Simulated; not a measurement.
C₂H₃AuFN⁺, that is Au(NCMe)F with one electron fewer. Charge 1, multiplicity 2. Geometry PBE0-D4/def2-SVP, that of the neutral singlet; atoms count from 1.

```xyz
8

Au    1.5604   -0.7965    2.1805
N     0.4804   -0.2412    0.6733
C    -0.1629    0.0856   -0.2268
C    -0.9698    0.4953   -1.3550
H    -1.7341   -0.2667   -1.5667
H    -0.3354    0.6218   -2.2446
H    -1.4689    1.4500   -1.1333
F     2.6303   -1.3483    3.6726
```

In the def2 sets Au takes a core potential; there is no spin–orbit coupling.

**Question.** Estimate the Mulliken populations from the PBE0/def2-TZVP orbitals of the program.

**Answer.** 
```json
{"atom": "Au1", "charge (e)": "1.02", "spin (α − β)": "0.84", "d electrons": "9.21"}
{"atom": "N2", "charge (e)": "-0.15", "spin (α − β)": "0.00", "d electrons": "–"}
{"atom": "C3", "charge (e)": "0.05", "spin (α − β)": "-0.01", "d electrons": "–"}
{"atom": "C4", "charge (e)": "-0.23", "spin (α − β)": "0.00", "d electrons": "–"}
{"atom": "H5", "charge (e)": "0.22", "spin (α − β)": "0.00", "d electrons": "–"}
{"atom": "H6", "charge (e)": "0.22", "spin (α − β)": "0.00", "d electrons": "–"}
{"atom": "H7", "charge (e)": "0.22", "spin (α − β)": "0.00", "d electrons": "–"}
{"atom": "F8", "charge (e)": "-0.34", "spin (α − β)": "0.17", "d electrons": "–"}
```
Mulliken values and Mayer orders depend strongly on the basis.

**Question.** Where does the spin sit?

**Answer.** Summed by element: Au 0.84, N 0.00, C -0.01, H 0.00, F 0.17, of 1 unpaired in all. Largest on single atoms: Au1 0.84, F8 0.17, C3 -0.01.

**Question.** And the Mayer bond orders between bonded heavy atoms (over 0.3)?

**Answer.** Au1–N2 0.66 (1.94 Å); Au1–F8 0.83 (1.92 Å); N2–C3 2.63 (1.15 Å); C3–C4 1.02 (1.45 Å).
